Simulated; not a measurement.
Results of a calculation; reference values are marked as such.
All-electron atom: neutral livermorium in [Rn] 5f14 6d10 7s2 7p4 (a chosen configuration; the ground configuration is not known). Code: a radial shooting solver on a logarithmic mesh with Libxc functionals. Model: Dirac Kohn-Sham, PBE, spin-unpolarised, spherical densities, finite nucleus; open shells fill j = l - 1/2 first; Fermi nuclear charge, rms radius 6.12 fm (estimated from 0.836 A^(1/3) + 0.57 fm).

Spin-orbit splittings of the eigenvalues, e(l+1/2) - e(l-1/2), with zeta = 2 splitting/(2l+1) and mean radii in bohr:

shell,occ.,splitting (eV),zeta (eV),<r> j=l-1/2,<r> j=l+1/2
2p,6,13320,8879,0.02864,0.04281
3p,6,3241,2160,0.09192,0.1172
3d,10,526.5,210.6,0.09964,0.1063
4p,6,934.3,622.9,0.2096,0.2552
4d,10,144.5,57.80,0.2462,0.2579
4f,14,43.01,12.29,0.2368,0.2423
5p,6,274.4,183.0,0.4271,0.5146
5d,10,37.78,15.11,0.5396,0.5646
5f,14,8.526,2.436,0.6346,0.6494
6p,6,62.66,41.77,0.8906,1.109
6d,10,5.538,2.215,1.364,1.459
7p,4,6.143,4.096,2.369,3.458

Time and hardware: the calculation behind this took 0.3 s of wall time on one thread (processor not recorded).
